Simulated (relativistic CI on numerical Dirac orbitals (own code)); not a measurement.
# Bh⁷⁹⁺: sensitivity of the levels to the model

Base calculation: Dirac-Coulomb-Breit CI, orbitals from a KLI potential per configuration, a model potential for QED, unscaled Slater integrals.

CI space (outside the closed core [Ne] 3s2): 3p6.3d10, 3p6.3d9.4s, 3p6.3d9.4p, 3p6.3d9.4d, 3p5.3d10.4s, 3p6.3d9.4f, 3p6.3d8.4s2, 3p5.3d10.4p, 3p6.3d8.4s.4p, 3p5.3d10.4d, 3p6.3d8.4s.4d, 3p6.3d9.5s, 3p6.3d8.4p2, 3p5.3d9.4s2, 3p5.3d10.4f, 3p6.3d9.5p. Levels of other configurations are missing.

Variants: (1) valence Slater integrals scaled by 0.9; (2) one mean potential for all configurations; (3) only the first 3 configurations. Shifts of the energy above 3p6.3d10 1S_0, in eV, for the lowest level and the first level of each name with at least 55 % of one term (blank where a level changes its place among those of its configuration and J or its character, or is not in the variant):

| Level | Base | Δ(1) | Δ(2) | Δ(3) |
| --- | --- | --- | --- | --- |
| 3p6.3d10 1S_0 | 0.00 | 0.00 | 0.00 | 0.00 |
| 3p6.3d9.4s 3D_3 | 3657.41 | +0.20 | -2.28 | -0.14 |
| 3p6.3d9.4s 1D_2 | 3661.03 | -0.13 | -2.28 | -0.07 |
| 3p6.3d9.4s 3D_1 | 4041.88 | +0.16 | -2.17 | -0.22 |
| 3p6.3d9.4s 3D_2 | 4043.75 | -0.08 | -2.17 | -0.30 |
| 3p6.3d9.4p 3F°_2 | 4231.49 | +0.37 | -2.30 | -0.37 |
| 3p6.3d9.4p 3F°_4 | 4606.70 | +0.32 | -2.35 | -0.36 |
| 3p6.3d9.4p 1P°_1 | 4608.41 | +0.59 | -2.38 | +4.29 |
| 3p6.3d9.4p 3D°_3 | 4615.59 | -0.53 | -2.33 | -0.53 |
| 3p5.3d10.4s 3P°_2 | 4686.83 | -0.52 | -3.08 |  |
| 3p5.3d10.4s 1P°_1 | 4693.87 | -1.25 | -3.07 |  |
| 3p6.3d9.4p 3P°_0 | 4986.78 | +0.83 | -2.17 | -0.19 |
| 3p6.3d9.4d 1P_1 | 5005.71 | +0.91 | -2.60 |  |
| 3p6.3d9.4d 3G_5 | 5008.11 | +0.56 | -2.59 |  |

At this charge energies of transitions that change n are usually good to better than 1 %, and those within a shell (Δn = 0) to a few per cent.

Ionisation energy from the two ground configurations alone: base 10933.5 eV. The NIST ASD value (theoretical) is 10930 eV.

LS names give the leading component of a level, which can be under half, so a name can repeat, a term be missing and a line seem to break the LS rules.

Time and hardware: 4 timed runs behind this took 0.15 to 1.5 s of wall time each, on one thread (processor not recorded).
